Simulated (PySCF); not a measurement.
Cl$_{2}$Sn, charge -1, doublet, at a GFN2-xTB geometry (such geometries of metal compounds can be far from the true shape) (a state made from the parent by changing its charge; the spin is typed, not shown lowest) (core potentials on Sn).

Here is a job for PySCF.
```python
from pyscf import gto, scf, dft, solvent

mol = gto.Mole()
mol.atom = '''
    Sn    0.04214470   -0.03863836    0.63673556
    Cl    1.19748622    1.59142128   -0.92661554
    Cl   -1.32144123   -1.47777903   -0.94613609
'''
mol.basis = 'def2-svp'
mol.ecp = {'Sn': 'def2-svp'}
mol.charge = -1
mol.spin = 1
mol.verbose = 4
mol.build()

mf = dft.UKS(mol)
mf.xc = 'b3lyp'
mf = mf.PCM()
mf.with_solvent.method = 'IEF-PCM'
mf.with_solvent.eps = 19.264
mf.kernel()
```

### Question
What number of basis functions does B3LYP/def2-SVP, IEF-PCM(2-propanol) in PySCF give?

### Answer
62

### Question
Give the nuclear repulsion energy at the level B3LYP/def2-SVP, IEF-PCM(2-propanol).

### Answer
194.5420 Eh

### Question
Predict the total energy from B3LYP/def2-SVP, IEF-PCM(2-propanol).

### Answer
-1134.742965 Ha

### Question
Predict the Mulliken (on the basis functions themselves) charges in atom order from B3LYP/def2-SVP, IEF-PCM(2-propanol).

### Answer
Sn1 0.05, Cl2 -0.52, Cl3 -0.52

These values belong to the state on which the SCF converged, which isn't shown to be the lowest.

### Question
Roughly what does it cost on one core?

### Answer
about 14 core-seconds (a rough figure).
